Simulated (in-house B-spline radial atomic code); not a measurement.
Inner levels of thorium as electrons are removed. A shift is the extra binding of the orbital against the neutral atom ([Rn] 6d2 7s2). Computed with a B-spline radial code for spherical atoms: non-relativistic Hartree-Fock, average of the configuration, point nuclei.

This level leaves out relativity, spin-orbit splitting included, which matters for heavy ions.

```json
{"ion": "Th44+", "configuration": "[Kr] 4d10", "shift of 3p (eV)": "1905.66", "shift of 2s (eV)": "1946.75", "shift of 2p (eV)": "1945.52", "radius of 3p (bohr)": "0.16472", "radius of 2s (bohr)": "0.070368", "radius of 2p (bohr)": "0.059419", "Σ<r²> (bohr²)": "2.8715", "change of density at nucleus (bohr⁻³)": "-"}
{"ion": "Th45+", "configuration": "[Kr] 4d9", "shift of 3p (eV)": "1988.27", "shift of 2s (eV)": "2037.71", "shift of 2p (eV)": "2037.18", "radius of 3p (bohr)": "0.16455", "radius of 2s (bohr)": "0.070358", "radius of 2p (bohr)": "0.05941", "Σ<r²> (bohr²)": "2.7212", "change of density at nucleus (bohr⁻³)": "76.918"}
{"ion": "Th46+", "configuration": "[Kr] 4d8", "shift of 3p (eV)": "2071.7", "shift of 2s (eV)": "2129.73", "shift of 2p (eV)": "2129.92", "radius of 3p (bohr)": "0.16437", "radius of 2s (bohr)": "0.070349", "radius of 2p (bohr)": "0.059401", "Σ<r²> (bohr²)": "2.5741", "change of density at nucleus (bohr⁻³)": "155.33"}
{"ion": "Th47+", "configuration": "[Kr] 4d7", "shift of 3p (eV)": "2155.95", "shift of 2s (eV)": "2222.81", "shift of 2p (eV)": "2223.75", "radius of 3p (bohr)": "0.16419", "radius of 2s (bohr)": "0.070338", "radius of 2p (bohr)": "0.059391", "Σ<r²> (bohr²)": "2.4303", "change of density at nucleus (bohr⁻³)": "235.18"}
{"ion": "Th48+", "configuration": "[Kr] 4d6", "shift of 3p (eV)": "2241.02", "shift of 2s (eV)": "2316.96", "shift of 2p (eV)": "2318.67", "radius of 3p (bohr)": "0.164", "radius of 2s (bohr)": "0.070328", "radius of 2p (bohr)": "0.059381", "Σ<r²> (bohr²)": "2.2895", "change of density at nucleus (bohr⁻³)": "316.45"}
{"ion": "Th49+", "configuration": "[Kr] 4d5", "shift of 3p (eV)": "2326.9", "shift of 2s (eV)": "2412.16", "shift of 2p (eV)": "2414.67", "radius of 3p (bohr)": "0.16381", "radius of 2s (bohr)": "0.070317", "radius of 2p (bohr)": "0.059371", "Σ<r²> (bohr²)": "2.1517", "change of density at nucleus (bohr⁻³)": "399.15"}
{"ion": "Th50+", "configuration": "[Kr] 4d4", "shift of 3p (eV)": "2413.59", "shift of 2s (eV)": "2508.42", "shift of 2p (eV)": "2511.75", "radius of 3p (bohr)": "0.16362", "radius of 2s (bohr)": "0.070306", "radius of 2p (bohr)": "0.05936", "Σ<r²> (bohr²)": "2.0168", "change of density at nucleus (bohr⁻³)": "483.3"}
{"ion": "Th51+", "configuration": "[Kr] 4d3", "shift of 3p (eV)": "2501.1", "shift of 2s (eV)": "2605.73", "shift of 2p (eV)": "2609.91", "radius of 3p (bohr)": "0.16342", "radius of 2s (bohr)": "0.070295", "radius of 2p (bohr)": "0.059349", "Σ<r²> (bohr²)": "1.8847", "change of density at nucleus (bohr⁻³)": "568.87"}
{"ion": "Th52+", "configuration": "[Kr] 4d2", "shift of 3p (eV)": "2589.4", "shift of 2s (eV)": "2704.1", "shift of 2p (eV)": "2709.16", "radius of 3p (bohr)": "0.16322", "radius of 2s (bohr)": "0.070283", "radius of 2p (bohr)": "0.059338", "Σ<r²> (bohr²)": "1.7553", "change of density at nucleus (bohr⁻³)": "655.9"}
{"ion": "Th53+", "configuration": "[Kr] 4d1", "shift of 3p (eV)": "2678.51", "shift of 2s (eV)": "2803.51", "shift of 2p (eV)": "2809.48", "radius of 3p (bohr)": "0.16301", "radius of 2s (bohr)": "0.070271", "radius of 2p (bohr)": "0.059327", "Σ<r²> (bohr²)": "1.6287", "change of density at nucleus (bohr⁻³)": "744.35"}
{"ion": "Th54+", "configuration": "[Ar] 3d10 4s2 4p6", "shift of 3p (eV)": "2768.42", "shift of 2s (eV)": "2903.97", "shift of 2p (eV)": "2910.87", "radius of 3p (bohr)": "0.1628", "radius of 2s (bohr)": "0.070259", "radius of 2p (bohr)": "0.059316", "Σ<r²> (bohr²)": "1.5046", "change of density at nucleus (bohr⁻³)": "834.24"}
{"ion": "Th55+", "configuration": "[Ar] 3d10 4s2 4p5", "shift of 3p (eV)": "2854.8", "shift of 2s (eV)": "3000.89", "shift of 2p (eV)": "3009.04", "radius of 3p (bohr)": "0.16281", "radius of 2s (bohr)": "0.070245", "radius of 2p (bohr)": "0.059306", "Σ<r²> (bohr²)": "1.3744", "change of density at nucleus (bohr⁻³)": "929.48"}
{"ion": "Th56+", "configuration": "[Ar] 3d10 4s2 4p4", "shift of 3p (eV)": "2941.79", "shift of 2s (eV)": "3098.61", "shift of 2p (eV)": "3108.03", "radius of 3p (bohr)": "0.16265", "radius of 2s (bohr)": "0.07023", "radius of 2p (bohr)": "0.059295", "Σ<r²> (bohr²)": "1.2462", "change of density at nucleus (bohr⁻³)": "1026.02"}
{"ion": "Th57+", "configuration": "[Ar] 3d10 4s2 4p3", "shift of 3p (eV)": "3029.38", "shift of 2s (eV)": "3197.12", "shift of 2p (eV)": "3207.85", "radius of 3p (bohr)": "0.16249", "radius of 2s (bohr)": "0.070216", "radius of 2p (bohr)": "0.059283", "Σ<r²> (bohr²)": "1.1201", "change of density at nucleus (bohr⁻³)": "1123.83"}
{"ion": "Th58+", "configuration": "[Ar] 3d10 4s2 4p2", "shift of 3p (eV)": "3117.58", "shift of 2s (eV)": "3296.43", "shift of 2p (eV)": "3308.5", "radius of 3p (bohr)": "0.16233", "radius of 2s (bohr)": "0.0702", "radius of 2p (bohr)": "0.059272", "Σ<r²> (bohr²)": "0.99589", "change of density at nucleus (bohr⁻³)": "1222.92"}
{"ion": "Th59+", "configuration": "[Ar] 3d10 4s2 4p1", "shift of 3p (eV)": "3206.37", "shift of 2s (eV)": "3396.53", "shift of 2p (eV)": "3409.96", "radius of 3p (bohr)": "0.16217", "radius of 2s (bohr)": "0.070185", "radius of 2p (bohr)": "0.05926", "Σ<r²> (bohr²)": "0.87366", "change of density at nucleus (bohr⁻³)": "1323.31"}
{"ion": "Th60+", "configuration": "[Ar] 3d10 4s2", "shift of 3p (eV)": "3295.76", "shift of 2s (eV)": "3497.42", "shift of 2p (eV)": "3512.25", "radius of 3p (bohr)": "0.16201", "radius of 2s (bohr)": "0.07017", "radius of 2p (bohr)": "0.059248", "Σ<r²> (bohr²)": "0.75333", "change of density at nucleus (bohr⁻³)": "1424.95"}
{"ion": "Th61+", "configuration": "[Ar] 3d10 4s1", "shift of 3p (eV)": "3384.44", "shift of 2s (eV)": "3594.86", "shift of 2p (eV)": "3612.22", "radius of 3p (bohr)": "0.16185", "radius of 2s (bohr)": "0.070165", "radius of 2p (bohr)": "0.059237", "Σ<r²> (bohr²)": "0.63136", "change of density at nucleus (bohr⁻³)": "-730.54"}
```

Timing: 19 timed runs behind this took 0.04 to 0.15 s of wall time each (median 0.07 s), on one thread (processor not recorded).
